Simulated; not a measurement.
Reactions of C₂H₆BFO (`COCBF`).

Computed with an electronic-structure code on PBE0-D4/def2-TZVP structures; ΔE is electronic, products minus reactants. CCSD(T)/CBS adds triple-zeta CCSD(T) − MP2 to the extrapolated MP2 energy (def2 sets, frozen cores). This one scheme is used for every species. DFT in def2-TZVPP. For Se outer-core shells are correlated without core-valence functions, which leaves a few kJ/mol of doubt a bond. Scalar relativity is left out up to krypton. One conformer a species, not always the lowest.

| reaction | r2SCAN-D4 (kJ/mol) |
| --- | --- |
| `COCBF` + `OCF` → `FBOCF` + `COC` | -143 |
| `COCBF` + `BC#CF` → `BBCOC` + `FC#CF` | 371 |
| `COCBF` + `N=C[Si](O)(F)[SiH3]` → `COCBC=N` + `O[Si](F)(F)[SiH3]` | -24 |
| `COCBF` + `[AlH2][SiH3]` → `CO[CH2][AlH][SiH3]` + `BF` | 20 |
| `COCBF` + `C=C=C[SiH3]` → `C=C=C([SiH3])BF` + `COC` | -49 |
| `COCBF` + `C#C[SeH]` → `C#C[Se]BF` + `COC` | -77 |
| `COCBF` + `N=CS` → `C/N=C/S` + `OCBF` | -24 |

(1) Give the CCSD(T)/CBS values in the same order. (Best estimate.)

Largest T1 diagnostic: 0.014, for `BC#CF`.

## Answers

(1) The calculation gave: -142, 375, -30, 18, -47, -76, -26 kJ/mol.

Wall-clock times of runs on species here: PBE0-D4/def2-TZVP vibrational analysis (12 runs), 2.1 s to 2.9 min each. They ran on 2 to 4 threads of various AMD EPYC, Arm Neoverse and Intel Xeon processors (where recorded), plus one NVIDIA H100 GPU for one of the runs. Some shared hosts and GPUs; development build.
